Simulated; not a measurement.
In11+, 38 electrons, occupied as [Kr] 4d2 (the NIST ground configuration). Method: scalar-relativistic Kohn-Sham, PBE, spin-polarised, spherical densities, finite nucleus; open shells are filled with parallel spins first (spin-orbit coupling, left out, can overturn this in heavy ions); Fermi nuclear charge, rms radius 4.6156 fm; computed with a radial shooting solver on a logarithmic mesh with Libxc functionals.

Unscreened Slater integrals over Kohn-Sham orbitals (eV). They are taken over the spin-up orbitals.

integral,value
"F0(4d,4d)",26.538
"F2(4d,4d)",13.727
"F4(4d,4d)",9.2651
"F0(4d,4p)",27.659
"F2(4d,4p)",14.359
"G1(4d,4p)",18.232
"G3(4d,4p)",11.472
"F0(4d,4s)",28.285
"G2(4d,4s)",14.105
"F0(4d,3d)",34.764
"F2(4d,3d)",8.4383
"F4(4d,3d)",3.9803
"G0(4d,3d)",2.7922
"G2(4d,3d)",3.3208
"G4(4d,3d)",2.5512
"F0(4p,4p)",28.979
"F2(4p,4p)",15.358
"F0(4p,4s)",29.709
"G1(4p,4s)",20.338
"F0(4p,3d)",37.104
"F2(4p,3d)",9.5169
"G1(4p,3d)",3.0896
"G3(4p,3d)",3.0420
"F0(4s,4s)",30.516
"F0(4s,3d)",38.622
"G2(4s,3d)",3.3309
"F0(3d,3d)",76.719
"F2(3d,3d)",38.363
"F4(3d,3d)",24.506

Derived for the open shells (J is the average intra-shell exchange parameter used in DFT+U). 4d: Racah B = F2/49 - 5 F4/441 = 0.1751 eV, C = 35 F4/441 = 0.7353 eV, C/B = 4.20, F4/F2 = 0.675, J = (F2 + F4)/14 = 1.642 eV.

The run behind this took 0.19 s of wall time on one thread (processor not recorded).
